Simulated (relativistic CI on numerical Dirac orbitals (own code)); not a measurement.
**Electric-dipole lines of Bk³⁰⁺**

Method of calculation: Dirac-Coulomb-Breit CI, separate exchange-only KLI orbitals for each configuration, a model potential for QED, unscaled Slater integrals (own radial code, finite nucleus).

Configuration list (outside the closed core [Kr] 4d10): 4f14 5s2 5p5, 4f14 5s 5p6, 4f14 5s2 5p4 5d, 4f14 5s 5p5 5d, 4f14 5s2 5p4 5f, 4f14 5s2 5p4 5g, 4f14 5s 5p5 5f, 4f13 5s2 5p6, 4f14 5p6 5d, 4f14 5s2 5p4 6s, 4f14 5s 5p4 5d2, 4f14 5s 5p5 5g, 4f14 5s2 5p3 5d 5f, 4f14 5s2 5p4 6p, 4f14 5p6 5f, 4f13 5s2 5p5 5d, 4f14 5p6 6s, 4f14 5s 5p4 5d 6s, 4f14 5s 5p5 6s, 4f14 5s2 5p4 6d, 4f14 5s2 5p3 5f 6s, 4f14 5s 5p5 6p, 4f14 5p6 5g, 4f14 5s2 5p4 6f, 4f14 5s2 5p3 5d2, 4f14 5s2 5p2 5d3, 4f14 5s 5p3 5d3, 4f14 5s2 5p2 5d2 5f, 4f14 5s2 5p2 5d2 5g, 4f14 5s 5p3 5d2 5f, 4f14 5s2 5p3 6s2, 4f14 5s2 5p2 5d 6s2, 4f14 5s 5p3 5d 6s2, 4f14 5s2 5p2 5f 6s2, 4f14 5s2 5p2 5g 6s2, 4f14 5s 5p3 5f 6s2. Double excitations out of closed p, d and f shells are left out; levels of such configurations are missing from the list, as are those of other unlisted configurations, and high levels can miss mixing partners. These lack a partner that the ground configuration has and come out too high: 4f14 5s2 5p4 6s, 4f14 5s 5p5 5g, 4f14 5s2 5p4 6p, 4f13 5s2 5p5 5d, 4f14 5s 5p5 6s.

| λ vac (Å) | Lower | Upper | A (s⁻¹) | E lower (eV) | E upper (eV) |
| --- | --- | --- | --- | --- | --- |
| 39.058 | 4f14 5s2 5p5 2P°_3/2 [1] | 4f14 5s2 5p4 6s 2P_3/2 [83] | 2.30e+12 | 0.000 | 317.439 |
| 54.064 | 4f14 5s2 5p4 5d 4D_3/2 [3] | 4f14 5s2 5p3 5d2 4P°_1/2 [105] | 2.90e+12 | 114.049 | 343.378 |
| 54.075 | 4f14 5s2 5p4 5d 2D_3/2 [7] | 4f14 5s2 5p3 5d2 2D°_3/2 [118] | 2.67e+12 | 123.182 | 352.464 |
| 54.098 | 4f14 5s2 5p4 5d 4D_5/2 [4] | 4f14 5s2 5p3 5d2 4D°_3/2 [107] | 1.88e+12 | 115.870 | 345.054 |
| 54.278 | 4f14 5s2 5p4 5d 2F_7/2 [6] | 4f14 5s2 5p3 5d2 2F°_7/2 [111] | 2.74e+12 | 117.449 | 345.874 |
| 54.351 | 4f14 5s2 5p4 5d 2F_7/2 [6] | 4f14 5s2 5p3 5d2 2F°_5/2 [110] | 1.33e+12 | 117.449 | 345.568 |
| 54.412 | 4f14 5s2 5p4 5d 4F_9/2 [9] | 4f14 5s2 5p3 5d2 4G°_11/2 [141] | 1.33e+12 | 132.212 | 360.072 |
| 54.490 | 4f14 5s2 5p4 5d 4F_9/2 [9] | 4f14 5s2 5p3 5d2 4D°_7/2 [138] | 1.92e+12 | 132.212 | 359.749 |
| 54.679 | 4f14 5s2 5p4 5d 2F_7/2 [8] | 4f14 5s2 5p3 5d2 4P°_5/2 [134] | 2.43e+12 | 131.491 | 358.241 |
| 54.964 | 4f14 5s2 5p4 5d 2D_5/2 [11] | 4f14 5s2 5p3 5d2 2F°_7/2 [153] | 2.02e+12 | 141.157 | 366.731 |
| 54.987 | 4f14 5s2 5p4 5d 2F_7/2 [8] | 4f14 5s2 5p3 5d2 4F°_9/2 [130] | 1.61e+12 | 131.491 | 356.969 |
| 55.096 | 4f14 5s2 5p4 5d 2D_5/2 [13] | 4f14 5s2 5p3 5d2 2F°_5/2 [162] | 1.93e+12 | 147.397 | 372.429 |
| 55.193 | 4f14 5s2 5p4 5d 2G_9/2 [25] | 4f14 5s2 5p3 5d2 2H°_11/2 [396] | 1.81e+12 | 229.457 | 454.096 |
| 55.219 | 4f14 5s2 5p4 5d 2P_3/2 [12] | 4f14 5s2 5p3 5d2 2D°_5/2 [157] | 1.74e+12 | 144.865 | 369.397 |
| 55.239 | 4f14 5s2 5p4 5d 2F_7/2 [8] | 4f14 5s2 5p3 5d2 2G°_7/2 [126] | 1.24e+12 | 131.491 | 355.941 |
| 55.363 | 4f14 5s2 5p5 2P°_3/2 [1] | 4f14 5s2 5p4 5d 2S_1/2 [21] | 3.04e+12 | 0.000 | 223.949 |
| 55.382 | 4f14 5s2 5p5 2P°_3/2 [1] | 4f14 5s2 5p4 5d 2P_3/2 [20] | 2.09e+12 | 0.000 | 223.872 |
| 55.396 | 4f14 5s2 5p5 2P°_3/2 [1] | 4f14 5s2 5p4 5d 2D_5/2 [19] | 2.34e+12 | 0.000 | 223.814 |
| 55.410 | 4f14 5s2 5p4 5d 4F_9/2 [9] | 4f14 5s2 5p3 5d2 4G°_11/2 [127] | 1.06e+12 | 132.212 | 355.969 |
| 55.491 | 4f14 5s2 5p4 5d 4F_9/2 [9] | 4f14 5s2 5p3 5d2 4F°_9/2 [124] | 9.14e+11 | 132.212 | 355.643 |
| 55.826 | 4f14 5s2 5p5 2P°_1/2 [2] | 4f14 5s2 5p4 5d 2D_3/2 [84] | 1.78e+12 | 95.721 | 317.812 |
| 56.033 | 4f14 5s2 5p4 5d 2D_5/2 [13] | 4f14 5s2 5p3 5d2 2F°_7/2 [156] | 1.31e+12 | 147.397 | 368.666 |
| 56.058 | 4f14 5s2 5p4 5d 2D_5/2 [19] | 4f14 5s2 5p3 5d2 2G°_7/2 [369] | 2.37e+12 | 223.814 | 444.986 |
| 57.301 | 4f14 5s2 5p4 5d 2F_7/2 [6] | 4f14 5s2 5p3 5d2 2G°_9/2 [95] | 8.01e+11 | 117.449 | 333.824 |
| 57.615 | 4f14 5s2 5p4 5d 4D_5/2 [4] | 4f14 5s2 5p3 5d2 4G°_7/2 [94] | 8.69e+11 | 115.870 | 331.064 |
| 68.249 | 4f14 5s2 5p4 5d 4D_5/2 [4] | 4f14 5s 5p5 5d 4F°_7/2 [71] | 7.40e+11 | 115.870 | 297.534 |
| 68.848 | 4f14 5s2 5p4 5d 2F_7/2 [6] | 4f14 5s 5p5 5d 4F°_7/2 [71] | 5.70e+11 | 117.449 | 297.534 |
| 69.212 | 4f14 5s2 5p3 5d2 2G°_7/2 [31] | 4f14 5s 5p4 5d2 6F_9/2 [266] | 1.50e+12 | 236.478 | 415.615 |
| 70.016 | 4f14 5s2 5p4 5d 4F_5/2 [17] | 4f14 5s2 5p4 5f 2G°_7/2 [192] | 1.01e+12 | 212.266 | 389.346 |
| 70.129 | 4f14 5s2 5p4 5d 2G_7/2 [18] | 4f14 5s2 5p4 5f 2G°_9/2 [194] | 1.23e+12 | 213.069 | 389.863 |
| 70.688 | 4f14 5s2 5p3 5d2 4G°_11/2 [41] | 4f14 5s2 5p3 5d 5f 4H_13/2 [322] | 1.48e+12 | 255.334 | 430.731 |
| 71.196 | 4f14 5s2 5p4 5d 2F_7/2 [6] | 4f14 5s2 5p4 5f 2G°_9/2 [68] | 1.13e+12 | 117.449 | 291.594 |
| 73.304 | 4f14 5s2 5p4 5d 2D_5/2 [19] | 4f14 5s2 5p4 5f 2F°_7/2 [197] | 9.69e+11 | 223.814 | 392.952 |
| 76.180 | 4f14 5s2 5p4 5d 4D_7/2 [22] | 4f14 5s2 5p4 5f 4G°_9/2 [190] | 9.49e+11 | 225.307 | 388.058 |
| 77.445 | 4f14 5s2 5p4 5d 2G_9/2 [25] | 4f14 5s2 5p4 5f 2H°_11/2 [193] | 1.03e+12 | 229.457 | 389.550 |
| 77.656 | 4f14 5s2 5p4 5d 2F_7/2 [28] | 4f14 5s2 5p4 5f 2G°_9/2 [199] | 9.37e+11 | 234.190 | 393.848 |
| 78.233 | 4f14 5s2 5p4 5d 4F_9/2 [9] | 4f14 5s2 5p4 5f 4G°_11/2 [66] | 8.17e+11 | 132.212 | 290.693 |
| 79.710 | 4f14 5s2 5p4 5d 2F_7/2 [8] | 4f14 5s2 5p4 5f 4F°_9/2 [62] | 4.13e+11 | 131.491 | 287.035 |
| 79.857 | 4f14 5s2 5p4 5d 2D_5/2 [13] | 4f14 5s2 5p4 5f 2F°_7/2 [74] | 9.33e+11 | 147.397 | 302.655 |
| 80.231 | 4f14 5s2 5p4 5d 4D_7/2 [22] | 4f14 5s2 5p3 5d2 4D°_7/2 [177] | 9.23e+11 | 225.307 | 379.841 |
| 81.257 | 4f14 5s2 5p5 2P°_1/2 [2] | 4f14 5s2 5p4 5d 2P_1/2 [34] | 1.38e+12 | 95.721 | 248.303 |
| 83.171 | 4f14 5s2 5p5 2P°_1/2 [2] | 4f14 5s2 5p4 5d 2D_3/2 [33] | 9.09e+11 | 95.721 | 244.791 |
| 84.116 | 4f14 5s2 5p5 2P°_3/2 [1] | 4f14 5s2 5p4 5d 2D_5/2 [13] | 7.95e+11 | 0.000 | 147.397 |
| 85.326 | 4f14 5s2 5p4 5d 4D_5/2 [4] | 4f14 5s2 5p3 5d2 2G°_7/2 [44] | 3.38e+11 | 115.870 | 261.177 |
| 85.586 | 4f14 5s2 5p5 2P°_3/2 [1] | 4f14 5s2 5p4 5d 2P_3/2 [12] | 5.44e+11 | 0.000 | 144.865 |

Terms are leading LS components. Brackets give the number of a level in order of energy, since labels repeat. The list gives strong lines, with weight on those to low levels, without lines whose two gauges differ by over a factor of 2.5, among the lowest 400 of 7873 levels, so that lines to higher ones, which can be the strongest, are missing. Levels whose partners in the same complex of configurations lie outside the list can be far off, and so can their lines. Rates are taken at the computed energies, electric ones in the length gauge.

At this charge energies of transitions that change n are usually good to better than 1 %, and those within a shell (Δn = 0) to a few per cent.

LS names give the leading component of a level, which can be under half, so a name can repeat, a term be missing and a line seem to break the LS rules.

Cost: the run behind this took 20 s of wall time on one thread of Arm Neoverse V2. The host was shared with other jobs.
